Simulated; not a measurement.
A set of 12 reactions (atomization), with CCSD(T)/CBS values in kJ/mol:

```
                                                     reaction      ΔE
                     `C#C[SiH](C)OC` → 4 C• + 8 H• + O• + Si•  5655.6
   `C[N](C)[Sn]([F])([F])[F]` → 2 C• + 3 F• + 6 H• + N• + Sn•  4784.8
                       `N=C(O)Br` → Br• + C• + 2 H• + N• + O•  2170.9
                    `COB(F)S` → B• + C• + F• + 4 H• + O• + S•  3608.3
                     `FC(F)(F)Cc1ccccc1` → 8 C• + 3 F• + 7 H•  8373.1
`[CH3][Al-]([SH2+])([Cl])[Cl]` → Al• + C• + 2 Cl• + 5 H• + S•  3291.8
    `C=[N][Al]([OH])[SiH3]` → Al• + C• + 6 H• + N• + O• + Si•  3862.5
                              `CC1=C(C)B1` → B• + 4 C• + 7 H•  4982.8
                  `[GeH3][C]#[C][GeH3]` → 2 C• + 2 Ge• + 6 H•  3267.6
                                  `F[Se](F)(F)F` → 4 F• + Se•  1356.3
                 `C[SiH](S)C=O` → 2 C• + 6 H• + O• + S• + Si•  4058.7
                      `c1ccc2scnc2c1` → 7 C• + 5 H• + N• + S•  6828.1
```

Computed with an electronic-structure code on PBE0-D4/def2-TZVP structures; ΔE is electronic, products minus reactants. CCSD(T)/CBS is the MP2 limit (def2-TZVPP, def2-QZVPP) plus CCSD(T) − MP2 in def2-TZVPP, frozen cores. Small cases extrapolate CCSD(T) itself. DFT in def2-TZVPP. B3LYP here is the variant with VWN-RPA as its local correlation; programs differ in this. No spin–orbit coupling; open shells (•) take unrestricted orbitals. Spin–orbit coupling would lower the free atoms: a little for Al, B, C, Cl, F, O, S, Si; clearly for Br, Ge, Se; strongly for Sn. def2 core potentials past Kr. Bonds to Br, Ge, Se, Sn are less sure, by a few kJ/mol each and by 10 to 20 or more in all where they break to atoms, as the def2 sets lack core-valence functions. Scalar relativity is left out up to krypton. One conformer a species, not always the lowest.

Give the mean, mean absolute and largest difference (level minus CCSD(T)/CBS, kJ/mol) for: PBE-D4, r2SCAN-D4, PBE0-D4, ωB97X-V, ωB97M-V, B2PLYP, PBE, r2SCAN, PBE0, B3LYP, MP2/def2-TZVPP, SCS-MP2/def2-TZVPP, MP2/def2-QZVPP, MP2/CBS(def2). (Estimate.)

The program gave:
```tsv
level	mean	mean absolute	largest
PBE-D4	130.9	130.9	376.6
r2SCAN-D4	27.1	35.9	104.8
PBE0-D4	26.4	53.2	188.3
ωB97X-V	13.1	14.9	42.1
ωB97M-V	13.6	25.3	58.0
B2PLYP	-42.4	42.4	-91.5
PBE	105.4	111.8	327.8
r2SCAN	20.6	32.3	92.3
PBE0	4.7	53.2	146.9
B3LYP	-44.4	45.5	-97.8
MP2/def2-TZVPP	-6.4	42.2	82.2
SCS-MP2/def2-TZVPP	-56.1	56.1	-97.5
MP2/def2-QZVPP	63.9	64.7	199.1
MP2/CBS(def2)	111.3	111.3	281.4
```

The largest T1 diagnostic in the set is 0.018, for Al• (customary mark 0.045).

CCSD(T)/CBS is a level of theory with its own doubt, and the functionals carry their triple-zeta basis error, so these figures describe this set and don't rank the functionals.

Wall times of runs on species here (5 to 18 atoms): PBE-D4/def2-TZVPP single point (12 runs), 0.9 to 13 s each on 2 to 4 threads, plus one NVIDIA H100 GPU for 4 of the runs; wB97X-V/def2-TZVPP single point (12 runs), 1.9 to 11 s each on 2 to 4 threads, plus one NVIDIA H100 GPU for 4 of the runs; PBE0-D4/def2-TZVP relaxation (12 runs), 12 s to 2.2 min each on 2 to 4 threads, plus one NVIDIA H100 GPU for 5 of the runs; CCSD(T)/def2-QZVPP single point (2 runs), 20 s to 5.1 min each on one NVIDIA H100 GPU, with 2 to 3 threads. They ran on various AMD EPYC, Arm Neoverse and Intel Xeon processors (where recorded). Some hosts and some GPUs were shared, so the times are rough. The program was a development build.
